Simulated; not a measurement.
The oxygen ion O+, configuration [He] 2s2 2p3. Method: scalar-relativistic Kohn-Sham, PBE, spin-unpolarised, spherical densities, finite nucleus; Fermi nuclear charge, rms radius 2.6991 fm; computed with a radial shooting solver on a logarithmic mesh with Libxc functionals.

Radial electron density D(r) = 4 pi r^2 rho(r):

r (bohr),D(r) (e/bohr)
0.01289,0.5390
0.01431,0.6486
0.01587,0.7784
0.01761,0.9317
0.01954,1.112
0.02169,1.322
0.02406,1.567
0.02649,1.826
0.02939,2.145
0.03261,2.508
0.03618,2.915
0.04015,3.368
0.04455,3.865
0.04943,4.401
0.05485,4.970
0.06086,5.561
0.067,6.112
0.07434,6.699
0.08249,7.251
0.09153,7.742
0.1016,8.142
0.1127,8.422
0.125,8.555
0.1387,8.520
0.154,8.303
0.1695,7.943
0.188,7.396
0.2086,6.717
0.2315,5.954
0.2569,5.171
0.285,4.433
0.3163,3.806
0.3509,3.344
0.3894,3.080
0.4286,3.020
0.4756,3.136
0.5278,3.395
0.5856,3.729
0.6498,4.061
0.721,4.316
0.8,4.434
0.8877,4.378
0.985,4.140
1.084,3.776
1.203,3.263
1.335,2.683
1.481,2.094
1.644,1.548
1.824,1.080
2.024,0.7104
2.245,0.4387
2.491,0.2533
2.743,0.1430
3.043,0.07126
3.377,0.03248
3.747,0.01342
4.157,0.004974

D(r) has 2 maxima, at r = 0.129, 0.819 bohr, and minima at 0.422 bohr, inside which lie 2.18 electrons.

Time and hardware: the run behind this took 0.06 s on one thread (processor not recorded).
